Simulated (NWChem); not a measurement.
```
                     SMILES  formula  geometry optimised at
-  ------------------------  -------  ---------------------
A          Cl[Se](Cl)(Cl)Cl    SeCl4          PBE0/def2-SVP
B      [In]([Br])([Cl])[Cl]  InBrCl2          PBE0/def2-SVP
C  [Cl][Sn]([Cl])([Cl])[Cl]    SnCl4          PBE0/def2-SVP
D  [Cl][Ge]([Cl])([Cl])[Cl]    GeCl4          PBE0/def2-SVP
```

### Question
Rank by lowest singlet excitation energy, lowest first, as NWChem gives it at PBE0/def2-SVPD, TDA; def2 core potentials past Kr.

### Answer
A (3.12 eV), B (4.48 eV), C (4.76 eV), D (5.75 eV)
